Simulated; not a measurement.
Reactions of `CCCCC(C)(C)C`.

Calculated with an electronic-structure code (gas phase, PBE0-D4/def2-TZVP geometries, no zero-point term in ΔE). CCSD(T)/CBS adds triple-zeta CCSD(T) − MP2 to the extrapolated MP2 energy (def2 sets, frozen cores). This one scheme is used for every species. DFT in def2-TZVPP. One conformer a species, not always the lowest.

```tsv
reaction	ωB97M-V (kcal/mol)
`CCCCC(C)(C)C` + `[SiH3]O[Si]S` → `CS[Si]O[SiH3]` + `CCCCC(C)C`	4.2
`CCCCC(C)(C)C` + H₂ → `CCCC(C)(C)C` + CH₄	-16.4
`CCCCC(C)(C)C` → `CC(C)CC(C)(C)C`	1.3
`CCCCC(C)(C)C` → `CCCCCCCC`	3.2
`CCCCC(C)(C)C` → `CCCCC(C)CC`	2.5
`CCCCC(C)(C)C` → `CCC(C)(CC)CC`	1.7
`CCCCC(C)(C)C` + `CC` → `CCCCCC(C)(C)C` + CH₄	-1.4
`CCCCC(C)(C)C` + H₂ → `CCCCC(C)C` + CH₄	-15.0
```

Give the CCSD(T)/CBS values in the same order. (Best estimate.)

The program gave: 4.1, -16.0, 1.3, 3.6, 2.7, 1.9, -1.4, -14.3 kcal/mol.

Largest T1 diagnostic: 0.015, for `[SiH3]O[Si]S`.

Wall-clock times of runs on species here: CCSD(T)/def2-TZVPP single point (13 runs), 0.1 s to 2.9 min each. They ran on 2 to 6 threads of AMD EPYC 7R13 or Intel Xeon Platinum 8488C (where recorded), plus one NVIDIA H100 GPU for 9 of the runs. Some shared hosts and GPUs; development build.
